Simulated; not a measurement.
Reactions of CH6GeN2, SMILES `C=[N][GeH2][NH2]`.

Calculated with an electronic-structure code (gas phase, PBE0-D4/def2-TZVP geometries, no zero-point term in ΔE). CBS: MP2 limit from def2 TZ/QZ plus the TZ coupled-cluster correction, frozen cores. This one scheme is used for every species. DFT in def2-TZVPP. def2 core potentials past Kr. For Ge, Sb outer-core shells are correlated without core-valence functions, which leaves a few kJ/mol of doubt a bond. Scalar relativity is left out up to krypton. Each species was taken in one conformer, which may not be the lowest.

| reaction | ωB97X-V (kJ/mol) | r2SCAN-D4 (kJ/mol) | PBE0-D4 (kJ/mol) | HF/CBS(def2) (kJ/mol) |
| --- | --- | --- | --- | --- |
| `C=[N][GeH2][NH2]` + `N[SiH2]N[SiH](N)Cl` → `N[SiH2][NH][GeH2][NH2]` + `C=N[SiH](N)Cl` | 17 | 18 | 19 | 10 |
| `C=[N][GeH2][NH2]` + `N[SiH](O)O` → `[NH2][GeH2][SiH](N)O` + `C=NO` | 279 | 277 | 266 | 331 |
| `C=[N][GeH2][NH2]` + `O[B](O)[SbH2]` → `[NH2][GeH2][B](O)O` + `C=[N][SbH2]` | 34 | 31 | 33 | 46 |
| `C=[N][GeH2][NH2]` + NH₃ → `[NH2][GeH2][NH2]` + `C=N` | -2 | 1 | 0 | -6 |
| `C=[N][GeH2][NH2]` + `C=C(F)C(=N)O` → `N=[C](O)[GeH2][NH2]` + `C=NC(=C)F` | 15 | 8 | 8 | 22 |
| `C=[N][GeH2][NH2]` + `C[Si](C)(C)N` → `C=[N][GeH2][CH3]` + `C[Si](C)(N)N` | -43 | -45 | -44 | -47 |
| `C=[N][GeH2][NH2]` + `NCO[SiH3]` → `[NH2][GeH2][NH2]` + `C=NCO[SiH3]` | -15 | -17 | -16 | -15 |
| `C=[N][GeH2][NH2]` + `OBF` → `[NH2][GeH2][O]BF` + `C=N` | -40 | -36 | -34 | -47 |
| `C=[N][GeH2][NH2]` + `N[SiH](F)F` → `[NH2][GeH2][Si](N)(F)F` + `C=N` | 10 | 8 | 1 | 29 |
| `C=[N][GeH2][NH2]` + `N[SiH](O)Cl` → `[NH2][GeH2][O][SiH](N)Cl` + `C=N` | -56 | -53 | -51 | -57 |

Question: Give the CCSD(T)/CBS values in the same order. (Best estimate.)

Answer: the program gave: 17, 295, 35, -1, 15, -46, -17, -37, 13, -53 kJ/mol.

Largest T1 diagnostic: 0.015, for `C=[N][SbH2]`.

Wall-clock times of runs on species here (4 to 16 atoms): PBE0-D4/def2-TZVPP single point (27 runs), 0.46 to 7.5 s each on 2 to 8 threads, plus one NVIDIA H100 GPU for 5 of the runs; PBE0-D4/def2-TZVP vibrational analysis (17 runs), 7.5 s to 3.1 min each on 2 to 8 threads. They ran on various AMD EPYC, Arm Neoverse and Intel Xeon processors (where recorded). Some hosts and some GPUs were shared with other jobs. The program was a development build.
